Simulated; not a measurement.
`C#[C][GeH3]` + `C#CCCF` → `C#[C][GeH2][C]#C` + `CCF`  (formal exchange of groups at a Ge–H bond)

Isolated molecules relaxed with PBE0-D4/def2-TZVP; ΔE leaves out vibrations. CCSD(T)/CBS adds triple-zeta CCSD(T) − MP2 to the extrapolated MP2 energy (def2 sets, frozen cores). Functionals use def2-TZVPP. B3LYP here is the variant with VWN-RPA as its local correlation; programs differ in this. HSE06 is defined as in plane-wave codes. For Ge outer-core shells are correlated without core-valence functions, which leaves a few kJ/mol of doubt a bond. Scalar relativity is left out up to krypton. Each species was taken in one conformer, which may not be the lowest.

`C#[C][GeH3]`:

Cartesian coordinates in Å:
```
C -0.379 1.824 -0.739
C -0.151 0.727 -0.295
Ge 0.208 -1.001 0.406
H -0.581 2.793 -1.133
H -0.215 -2.048 -0.631
H 1.710 -1.113 0.692
H -0.593 -1.182 1.700
```

`C#CCCF`:

Cartesian coordinates in Å:
```
C -1.845 -0.840 1.073
C -1.014 -0.531 0.265
C 0.007 -0.155 -0.697
C 1.171 0.596 -0.079
F 0.755 1.824 0.387
H -2.586 -1.110 1.787
H 0.404 -1.054 -1.181
H -0.434 0.462 -1.487
H 1.947 0.767 -0.831
H 1.594 0.041 0.762
```

`C#[C][GeH2][C]#C`:

Cartesian coordinates in Å:
```
C -0.779 -1.997 -1.566
C -0.682 -0.918 -1.039
Ge -0.548 0.790 -0.226
C 0.814 0.730 1.093
C 1.676 0.706 1.934
H -0.863 -2.953 -2.029
H -0.175 1.826 -1.289
H -1.881 1.135 0.443
H 2.439 0.683 2.678
```

`CCF`:

Z-matrix (Å, degrees):
```
C
C 1 1.504
H 1 1.092 2 110.8
H 1 1.093 2 109.9 3 119.7
H 1 1.091 2 110.8 3 -120.6
F 2 1.386 1 110.1 3 60.3
H 2 1.094 1 111.6 3 179.4
H 2 1.094 1 111.6 3 -58.8
```

(1) Is it downhill or uphill in electronic energy at CCSD(T)/CBS, and by how much? (Best estimate.)

(2) What do these levels give: B3LYP-D4, revPBE, r2SCAN0, HSE06, HF/def2-SVP, MP2/def2-SVP? (Best estimate.)

(3) What do rigid-rotor, harmonic-oscillator terms from PBE0-D4/def2-TZVP frequencies (298.15 K, 1 bar) make of the CCSD(T)/CBS value? (An estimate is asked.)

Largest T1 diagnostic among the species: 0.013.

Answers

(1) The program gave: Downhill: ΔE = -10.2 kcal/mol.

(2) The program gave: B3LYP-D4 -8.8, revPBE -8.5, r2SCAN0 -8.6, HSE06 -8.0, HF/def2-SVP -8.2, MP2/def2-SVP -8.3 kcal/mol.

(3) The calculation gave: ΔZPE = +1.2 kcal/mol, ΔH = -8.8 kcal/mol, ΔS = 10 J/(mol·K), ΔG = -9.5 kcal/mol.

At CCSD(T), def2-SVP lies +2.5 kcal/mol from the extrapolated value and def2-TZVPP −0.7 kcal/mol. Leaving LDA and LC-ωPBE aside and taking each functional with its dispersion term where it has one, the values, not all of them listed here, spread over 2.3 kcal/mol, from B2PLYP to PBE-D4. LDA lies +2.8 kcal/mol from PBE without D4.

Wall times of runs on species here (7 to 10 atoms): PBE0-D4/def2-TZVPP single point (4 runs), 1.6 to 2.6 s each; PBE-D4/def2-TZVPP single point (4 runs), 1.6 to 2.3 s each; B3LYP-D4/def2-TZVPP single point (4 runs), 2 to 3.8 s each; CCSD(T)/def2-SVP single point (4 runs), 0.85 to 6 s each; CCSD(T)/def2-TZVPP single point (4 runs), 9.5 s to 2 min each; PBE0-D4/def2-TZVP vibrational analysis (4 runs), 30 s to 2.1 min each. They ran on 2 to 4 threads of Arm Neoverse V1 (where recorded). Some hosts were shared, so the times are rough. The program was a development build.
